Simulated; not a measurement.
I2+, 51 electrons, occupied as [Kr] 4d10 5s2 5p2.5 6s0.5 (fractional occupations, a model configuration). All-electron calculation, Dirac Kohn-Sham, PBEsol, spin-unpolarised, spherical densities, finite nucleus; open shells are shared between the two j in proportion to 2j + 1; Fermi nuclear charge, rms radius 4.75 fm. Program: a radial shooting solver on a logarithmic mesh with Libxc functionals.

X-ray form factor f0, the Fourier transform of the density (f0(0) = 51):

sin(theta)/lambda (1/angstrom),f0 (electrons)
0.05,50.147
0.1,48.003
0.15,45.273
0.2,42.381
0.25,39.534
0.3,36.848
0.4,32.091
0.5,28.107
0.6,24.835
0.8,20.204
1,17.292
1.25,14.560
1.5,12.111
2,8.245

Time and hardware: the run behind this took 0.16 s (wall time) on one thread (processor not recorded).
